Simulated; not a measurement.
One change: `[SiH3]C([SiH3])(Cl)Cl` becomes `CC([SiH3])(Cl)Cl`.

PBE0-D4/def2-TZVP geometries, multiplicity 1.

```
                                          property  `[SiH3]C([SiH3])(Cl)Cl`
             LUMO energy (ωB97M-V/def2-TZVPP) / eV                     1.14
    size of the dipole moment (PBE/def2-TZVPP) / D                     1.20
                 HOMO energy (PBE/def2-TZVPP) / eV                    -6.61
                 LUMO energy (PBE/def2-TZVPP) / eV                    -1.81
size of the dipole moment (ωB97M-V/def2-TZVPP) / D                     1.35
             HOMO energy (ωB97M-V/def2-TZVPP) / eV                   -10.10
```

Q: Give the same properties after the change, and the shifts. (An estimate is asked.)

A: The calculation gave: 
```
                                          property  `CC([SiH3])(Cl)Cl`  shift
             LUMO energy (ωB97M-V/def2-TZVPP) / eV                1.60   0.46
    size of the dipole moment (PBE/def2-TZVPP) / D                1.72   0.52
                 HOMO energy (PBE/def2-TZVPP) / eV               -6.83  -0.22
                 LUMO energy (PBE/def2-TZVPP) / eV               -1.38   0.43
size of the dipole moment (ωB97M-V/def2-TZVPP) / D                1.81   0.46
             HOMO energy (ωB97M-V/def2-TZVPP) / eV              -10.36  -0.26
```

With PBE0 the HOMO falls by 0.25 eV and the LUMO rises by 0.46 eV, so the gap widens by about 0.71 eV. PBE moves the HOMO by -0.22 eV and ωB97M-V by -0.26 eV. Dipoles are sizes alone; their direction can turn.

Positive LUMOs are unbound, so they and the gaps depend on the basis.

Wall-clock times of runs on species here (11 atoms): PBE0-D4/def2-TZVPP single point (2 runs), 4.4 to 5.5 s each; B97M-V/def2-TZVPP single point, 12 s; wB97M-V/def2-TZVPP single point (2 runs), 16 to 18 s each; PBE0-D4/def2-TZVP relaxation (2 runs), 35 s each; PBE0-D4/def2-TZVP vibrational analysis, 3.5 min. They ran on 4 threads of Arm Neoverse V1. The hosts were shared, and the program was a development build.
